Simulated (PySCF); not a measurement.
**Spin-rotation constants: [closo-3-(CF3)B8H7]2-, charge -2**

Geometry:
```json
{"atom": "B1", "x (Å)": "0.815", "y (Å)": "-0.571", "z (Å)": "1.141"}
{"atom": "B2", "x (Å)": "-0.808", "y (Å)": "-0.575", "z (Å)": "1.145"}
{"atom": "B3", "x (Å)": "-0.002", "y (Å)": "0.311", "z (Å)": "-1.435"}
{"atom": "B4", "x (Å)": "0.000", "y (Å)": "-1.307", "z (Å)": "-1.484"}
{"atom": "B5", "x (Å)": "-0.003", "y (Å)": "0.698", "z (Å)": "0.171"}
{"atom": "B6", "x (Å)": "0.005", "y (Å)": "-1.823", "z (Å)": "0.123"}
{"atom": "B7", "x (Å)": "1.281", "y (Å)": "-0.603", "z (Å)": "-0.468"}
{"atom": "B8", "x (Å)": "-1.279", "y (Å)": "-0.602", "z (Å)": "-0.464"}
{"atom": "H9", "x (Å)": "1.595", "y (Å)": "-0.576", "z (Å)": "2.085"}
{"atom": "H10", "x (Å)": "-1.585", "y (Å)": "-0.583", "z (Å)": "2.091"}
{"atom": "H11", "x (Å)": "-0.004", "y (Å)": "1.105", "z (Å)": "-2.367"}
{"atom": "H12", "x (Å)": "-0.001", "y (Å)": "-2.057", "z (Å)": "-2.459"}
{"atom": "C13", "x (Å)": "-0.006", "y (Å)": "2.243", "z (Å)": "0.646"}
{"atom": "F14", "x (Å)": "-1.080", "y (Å)": "3.014", "z (Å)": "0.217"}
{"atom": "F15", "x (Å)": "1.077", "y (Å)": "3.011", "z (Å)": "0.232"}
{"atom": "F16", "x (Å)": "-0.015", "y (Å)": "2.537", "z (Å)": "2.019"}
{"atom": "H17", "x (Å)": "0.008", "y (Å)": "-3.014", "z (Å)": "0.432"}
{"atom": "H18", "x (Å)": "2.458", "y (Å)": "-0.604", "z (Å)": "-0.816"}
{"atom": "H19", "x (Å)": "-2.457", "y (Å)": "-0.605", "z (Å)": "-0.808"}
```

Total charge -2.

Computed, not measured: GIAO BLYP/def2-SVP magnetisability, rotational g tensor and spin-rotation constants, non-relativistic, gas phase in PySCF. Geometry: GFN2-xTB.

For an ion the centre-of-mass motion in the field is neglected. The highest occupied orbital is unbound at this level, so the values depend on the basis.

Give the nuclear spin-rotation constants along the inertial axes (H = +C I·J) beside the isotropic shieldings.

Rotational constants 1.9884, 0.7664, 0.7330 GHz. A star marks the isotopologue with that one atom substituted, in its own axes.
| atom | isotope | Caa (kHz) | Cbb (kHz) | Ccc (kHz) | mean (kHz) | σ (ppm) |
| --- | --- | --- | --- | --- | --- | --- |
| B1 | 11B | 0.165 | 0.216 | 0.161 | 0.181 | 109.0 |
| B2 | 11B | 0.165 | 0.217 | 0.161 | 0.181 | 108.9 |
| B3 | 11B | 0.457 | 0.233 | 0.043 | 0.244 | 107.7 |
| B4 | 11B | 0.441 | 0.216 | 0.064 | 0.240 | 108.0 |
| B5 | 11B | 0.397 | 0.180 | 0.083 | 0.220 | 114.7 |
| B6 | 11B | 0.399 | 0.144 | 0.079 | 0.207 | 123.7 |
| B7 | 11B | 0.218 | 0.166 | 0.154 | 0.179 | 116.8 |
| B8 | 11B | 0.218 | 0.165 | 0.154 | 0.179 | 117.0 |
| H9 | 1H | -0.126 | 0.024 | -0.006 | -0.036 | 28.3 |
| H10 | 1H | -0.126 | 0.024 | -0.005 | -0.036 | 28.3 |
| H11 | 1H | -0.083 | 0.060 | -0.059 | -0.027 | 28.4 |
| H12 | 1H | 0.062 | -0.001 | -0.052 | 0.003 | 28.3 |
| F14 | 19F | 2.897 | 0.940 | 0.990 | 1.609 | 241.1 |
| F15 | 19F | 2.902 | 0.943 | 0.988 | 1.611 | 240.9 |
| F16 | 19F | 2.912 | 0.986 | 1.031 | 1.643 | 234.0 |
| H17 | 1H | 0.030 | -0.025 | -0.046 | -0.014 | 30.5 |
| H18 | 1H | -0.119 | -0.040 | 0.035 | -0.042 | 29.6 |
| H19 | 1H | -0.120 | -0.040 | 0.035 | -0.042 | 29.6 |
| C13 | 13C* | 0.624 | 0.255 | 0.298 | 0.392 | 33.3 |

For the geometry as given, no vibrational averaging.

The PySCF run behind this (19 atoms in its input) took 64 s of wall time on one thread of Arm Neoverse V1, with a peak memory of 0.78 GiB. The host was shared with other jobs, which can slow a run.
